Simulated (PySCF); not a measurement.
F6Mo (SMILES [F][Mo]([F])([F])([F])([F])[F]), singlet, at a GFN2-xTB geometry (such geometries of metal compounds can be far from the true shape) (all electrons, no relativity); HF/3-21G (PySCF).

This input is right and runs as meant.

The PySCF input:
```python
from pyscf import gto, scf

mol = gto.Mole()
mol.atom = '''
    Mo    0.000000   -0.000000   -0.000000
    F     1.038304   -0.438275   -1.321262
    F    -1.038304    0.438275    1.321262
    F    -1.103890    0.744977   -1.114599
    F    -0.848084   -1.506260   -0.166820
    F     0.848084    1.506260    0.166820
    F     1.103890   -0.744977    1.114599
'''
mol.basis = '3-21g'
mol.charge = 0
mol.spin = 0
mol.verbose = 4
mol.build()

mf = scf.RHF(mol)
mf.kernel()
mf.analyze()
```

It converges to -4549.95461 Eh.

Edit:
```diff
 mf = scf.RHF(mol)
+mf.max_cycles = 200
+mf.conv_tol = 1e-2
 mf.kernel()
```

Question: Predict the outcome of the edited job.

Answer: mf.max_cycles is no attribute (max_cycle is), and conv_tol is loose. The run ends without an error and gives nearly the same energy, 39.7 µEh from the correct input's -4549.95461 Eh.

Edit:
```diff
 mf = scf.RHF(mol)
-mf.kernel()
-mf.analyze()
+mf.kernel
+print('E =', mf.e_tot)
```

Question: What does the program do after this edit?

Answer: mf.kernel was named but not called. No SCF is run; the script ends without an error and prints an energy of 0.

Edit:
```diff
 mol.atom = '''
-    Mo    0.000000   -0.000000   -0.000000
-    F     1.038304   -0.438275   -1.321262
-    F    -1.038304    0.438275    1.321262
-    F    -1.103890    0.744977   -1.114599
-    F    -0.848084   -1.506260   -0.166820
-    F     0.848084    1.506260    0.166820
-    F     1.103890   -0.744977    1.114599
+Mo    0,00000000   -0.00000000   -0.00000000
+F     1.03830425   -0.43827508   -1.32126199
+F    -1.03830425    0.43827508    1.32126199
+F    -1.10388951    0.74497657   -1.11459941
+F    -0.84808386   -1.50625989   -0.16681998
+F     0.84808386    1.50625989    0.16681998
+F     1.10388951   -0.74497657    1.11459941
 '''
```

Question: Predict the outcome of the edited job.

Answer: A coordinate of atom 1 has a decimal comma. PySCF takes the comma as a separator, without an error, and uses the first three numbers on the line as x, y and z. Mo sits at the origin, so these are all still zero and the energy is the same as for the correct input, -4549.95461 Eh. For an atom elsewhere the slip would in general move it.

Edit:
```diff
 mf = scf.RHF(mol)
+mf.max_cycle = 4
 mf.kernel()
```

Question: Predict the outcome of the edited job.

Answer: max_cycle is too small for the SCF. The run doesn't converge: `SCF not converged.`.
